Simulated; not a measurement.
The numbers below are computed, except where a source is named.
Ta III, 71 electrons, occupied as [Xe] 4f14 5d2.5 6d0.5 (fractional occupations, a model configuration).

Level of theory: non-relativistic Kohn-Sham, PBE, spin-polarised, spherical densities, point nucleus; open shells are filled with parallel spins first (spin-orbit coupling, left out, can overturn this in heavy ions); relativity is left out, which matters for an element this heavy (a radial shooting solver on a logarithmic mesh with Libxc functionals).

Energy parts (eV):
total: -402797.24
kinetic: 402691.93
electron-nucleus: -957945.21
Hartree: 160602.97
exchange-correlation: -8146.93

Orbitals (lengths in bohr, moments of r in powers of bohr; <r^-3> diverges for s and p1/2; r(90%) holds 90 % of the orbital's charge):
orbital  occ.  eigenvalue (eV)   <1/r>   <r^-3>       <r^4>  r(90%)
1s up       1        -61981.37   72.45        -   8.353e-07  0.0369
1s down     1        -61981.38   72.45        -   8.353e-07  0.0369
2s up       1        -10169.45   16.98        -   0.0001367   0.134
2s down     1        -10169.32   16.98        -   0.0001367   0.134
2p up       3        -9741.997   17.01    13590  0.00008613   0.120
2p down     3        -9741.904   17.01    13590  0.00008613   0.120
3s up       1        -2323.277   6.518        -    0.004797   0.325
3s down     1        -2323.249   6.518        -    0.004797   0.325
3p up       3        -2125.914   6.468     2893    0.004291   0.317
3p down     3        -2125.883   6.468     2893    0.004291   0.317
3d up       5        -1758.089   6.388    508.8    0.002933   0.290
3d down     5        -1758.017   6.388    508.8    0.002933   0.290
4s up       1        -474.0089   2.804        -      0.1141   0.715
4s down     1        -473.9297   2.804        -      0.1140   0.715
4p up       3        -392.0971   2.711    653.7      0.1268   0.736
4p down     3        -392.0129   2.711    653.6      0.1267   0.735
4d up       5        -243.1917   2.510    98.94      0.1653   0.787
4d down     5        -243.0843   2.510    98.96      0.1649   0.787
4f up       7         -50.5423   2.050    18.16      0.5596    1.03
4f down     7         -50.2958   2.057    18.25      0.5353    1.02
5s up       1         -78.9607   1.088        -       3.910    1.73
5s down     1         -77.5708   1.097        -       3.821    1.72
5p up       3         -55.8838  0.9725    89.63       6.226    1.95
5p down     3         -54.2579  0.9809    91.77       6.089    1.94
5d up     2.5         -22.3607  0.6833    6.915       29.20    2.87
5d down     0         -20.3848  0.6858    7.044       29.16    2.88
5f up       0          -5.7311  0.2028  0.06133        2235    8.61
6s up       0         -18.7294  0.4176        -       155.2    4.36
6s down     0         -16.9506  0.4204        -       144.1    4.28
6p up       0         -13.9024  0.3494    11.53       315.5    5.22
6d up     0.5          -7.8784  0.2374   0.9280        1508    7.72

The highest occupied level is 6d up at -7.878 eV. The configuration is held as typed, so some empty levels lie below it. The spin density at the nucleus is -2.261 e/bohr^3 (1s -0.010, 2s -0.117, 3s -0.050, 4s 0.149, 5s -2.233). Virial ratio -V/T = 2.00026. Spin moment in Bohr magnetons: 3. Summed over all electrons, <r^2> = 54.83 bohr^2, which gives a Langevin (diamagnetic) susceptibility term of -43.4 x 10^-6 cm^3/mol.

The calculation behind this took 0.25 s of wall time on one thread (processor not recorded).
